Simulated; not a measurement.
Species: the sulfur ion S2+. Configuration: [He] 2s2 2p5.75 3s2 3p2 4p0.25 (fractional occupations, a model configuration). Calculated with a radial shooting solver on a logarithmic mesh with Libxc functionals: non-relativistic Kohn-Sham, OLYP, spin-polarised, spherical densities, point nucleus; open shells are filled with parallel spins first.

Local quantities along the radius. ELF = 1/(1 + alpha^2) is the electron localisation function; alpha = (tau - tau_W)/tau_unif compares the Pauli kinetic energy density with that of the uniform gas (summed over spins).

```
   r/bohr * ELF (the largest magnitude, 1, reaches the edge; | marks zero)
 0.003135 |                                                      *
 0.004115 |                                                      *
 0.005359 |                                                      *
 0.007034 |                                                      *
 0.009159 |                                                      *
  0.01202 |                                                      *
  0.01565 |                                                      *
  0.02055 |                                                      *
  0.02676 |                                                      *
  0.03512 |                                                      *
  0.04573 |                                                      *
  0.06002 |                                                     *
  0.07816 |                                                   *
   0.1026 |                                       *
   0.1336 |                 *
   0.1753 |           *
   0.2283 |                       *
   0.2997 |                                         *
   0.3902 |                                              *
   0.5122 |                                            *
    0.667 |                        *
   0.8755 |    *
    1.149 |                      *
    1.496 |                                               *
    1.964 |                                              *
    2.557 |                     *
    3.357 |*
    4.371 | *
    5.737 |   *
    7.471 |*
    9.806 *
```

On this mesh the ELF has minima near r = 0.18, 0.88, 3.8 bohr, which separate the shells, and maxima near 0.45 (0.86), 1.7 (0.89).

Self-consistent cycle (total energy in hartree, residual of the potential): 1: -394.556887, 3e+00; 2: -395.027299, 2e+00; 3: -395.285675, 1e-01; 4: -395.286587, 3e-02; 5: -395.286681, 4e-03; 6: -395.286683, 2e-04; 7: -395.286683, 8e-05; 8: -395.286683, 1e-05; 9: -395.286683, 9e-07; 10: -395.286683, 5e-07; 11: -395.286683, 2e-07; 12: -395.286683, 2e-08; 13: -395.286683, 2e-09.

Time and hardware: the run behind this took 0.13 s of wall time on one thread (processor not recorded).
